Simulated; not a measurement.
## Which level was it?

C10ClCo2O9Rh has 23 atoms, charge 0, and is taken as a singlet. Geometry: a GFN2-xTB relaxation, a rough one for these elements and not checked as a minimum.

```xyz
23

C     0.1047   -0.0025   -1.3403
Cl    0.2354   -0.0021   -3.0320
Co    0.7354   -1.2386    0.0395
C     2.4345   -1.4729   -0.4805
O     3.5012   -1.6721   -0.8288
C     0.7782   -1.4962    1.8278
O     0.8399   -1.7065    2.9479
C     0.0964   -2.7539   -0.6662
O    -0.2595   -3.7303   -1.1375
Rh   -1.4663    0.0282   -0.0183
C    -2.5502   -1.3762   -0.7374
O    -3.2326   -2.1775   -1.1763
C    -1.9623    0.0517    1.8718
O    -2.3252    0.0818    2.9525
C    -2.4861    1.4699   -0.7577
O    -3.1247    2.2968   -1.2146
Co    0.7847    1.2026    0.0433
C     2.4791    1.3794   -0.5160
O     3.5407    1.5402   -0.8979
C     0.1924    2.7558   -0.6182
O    -0.1323    3.7609   -1.0503
C     0.8649    1.4349    1.8338
O     0.9517    1.6269    2.9555
```

A calculation with the program gave:

```
total energy  : -8909.5341 Eh
dipole moment : 1.18 D
HOMO energy   : -6.32 eV
LUMO energy   : -4.21 eV
HOMO–LUMO gap : 2.11 eV
largest force : 5.304 eV/Å
```

Which of these levels gave the numbers?
A. CAM-B3LYP/STO-3G
B. HF/3-21G
C. SVWN5/3-21G
D. HF/def2-SVP (core potential)

C. The others give -4382.6857 Eh (HF/def2-SVP (core potential)), -8916.5666 Eh (HF/3-21G), -8875.7426 Eh (CAM-B3LYP/STO-3G).

Time and hardware: 4 timed runs behind this (inputs of 23 atoms) needed 23 s to 7 min of wall time each, on 8 threads of Arm Neoverse V1. Launch command of the longest: `dft run job.yaml --threads 8 --pin off --max-ram 17400MiB --events-out events.jsonl --progress --plain --runs-dir runs`. The hosts were shared, so the times are rough. The program was a development build.
